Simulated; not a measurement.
Basis-set extrapolation for C$_{2}$H$_{6}$BN (`CC1BN1`) (PBE0-D4/def2-TZVP geometry, frozen core). Multiplicity 1, RHF reference.

|  | def2-TZVPP | def2-QZVPP |
| --- | --- | --- |
| HF | -158.388977 | -158.396653 |
| MP2 correlation | -0.649614 | -0.692092 |
| CCSD(T) correlation | -0.711164 | not run |

Energies in hartree. Use E(X) = E(∞) + A·exp(−7.88·√X) for Hartree–Fock and E(X) = E(∞) + B·X^(−2.97) for correlation, with X = 3 and 4, and add CCSD(T) minus MP2 of the smaller set to the MP2 limit.

**Question.** What is the CCSD(T) energy at the basis-set limit?

**Answer.** HF limit: -158.396653 + (-0.007676) × 0.13774 = -158.39771. MP2 limit: -0.692092 + (-0.042478) × 0.74074 = -0.72356. Higher-order term: -0.711164 − (-0.649614) = -0.06155. Total: -159.18282 hartree, 51.9 kcal/mol below CCSD(T)/def2-TZVPP.

Wall times of runs on this molecule (10 atoms): PBE0-D4/def2-TZVPP single point, 2.8 s; PBE0-D4/def2-TZVP vibrational analysis, 2.2 min. They ran on 2 threads of Arm Neoverse V1. The hosts were shared with other jobs. The program was a development build.
